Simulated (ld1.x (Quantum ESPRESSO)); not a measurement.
**u(r) = r·R(r): atom against pseudo-atom (Pa (Z = 91))**

Columns: radius, all-electron u(r) and pseudo u(r) of the 5f shell (level -3.73 eV) of protactinium in the configuration [Xe] 4f14 5d10 5f2 6s2 6p6 6d1 7s1.75 7p0; PBE, scalar-relativistic, PAW scheme, ld1.x (Quantum ESPRESSO) 7.5.

```tsv
r (bohr)	all-electron	pseudo
0.185	0.3552	-0.0007
0.370	0.2082	-0.0106
0.555	-0.2761	-0.0475
0.740	-0.6271	-0.1266
0.925	-0.7932	-0.2477
1.110	-0.8349	-0.3905
1.295	-0.8099	-0.5211
1.480	-0.7535	-0.6069
1.665	-0.6845	-0.6319
1.850	-0.6132	-0.6032
2.035	-0.5448	-0.5447
2.220	-0.4817	-0.4818
2.405	-0.4252	-0.4252
2.590	-0.3751	-0.3751
2.775	-0.3313	-0.3313
2.960	-0.2931	-0.2931
3.145	-0.2598	-0.2598
3.330	-0.2308	-0.2308
3.515	-0.2054	-0.2054
3.700	-0.1832	-0.1832
3.885	-0.1637	-0.1637
4.070	-0.1464	-0.1464
4.255	-0.1311	-0.1311
4.440	-0.1175	-0.1175
4.625	-0.1054	-0.1054
4.810	-0.0946	-0.0946
```

**Question.** How many radial nodes do the two functions have?

**Answer.** The all-electron 5f function has n − l − 1 = 1; the pseudo-wave has 0, since the states of the same l below it are removed with the core.

**Question.** At about which radius was the pseudo-wave matched?

**Answer.** 2.25 bohr. The columns agree to 0.0005 from 2.04 bohr on; several derivatives are matched, so the curves merge somewhat inside the radius.

**Question.** Is the pseudo-wave norm-conserving?

**Answer.** No, it belongs to a PAW set: the norm inside the radius is not constrained, and the difference is carried by the augmentation charge.

Time and hardware: the calculation behind this took 2.2 s of wall time on one thread (processor not recorded).
